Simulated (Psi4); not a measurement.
Ti (SMILES [Ti]), triplet.

Input for Psi4:
```
memory 2 GB

molecule {
0 3
  Ti    0.00000000    0.00000000    0.00000000
}

set basis cc-pvtz
set reference uks

energy('b3lyp5')
print_variables()
```

Question: What does this run give for the total energy, number of basis functions, dipole moment?

Answer: 
The total energy is -849.2994 Eh. The number of basis functions comes out as 68 and the dipole moment comes out as 0.00 D.

These values belong to the state on which the SCF converged, which isn't shown to be the lowest.
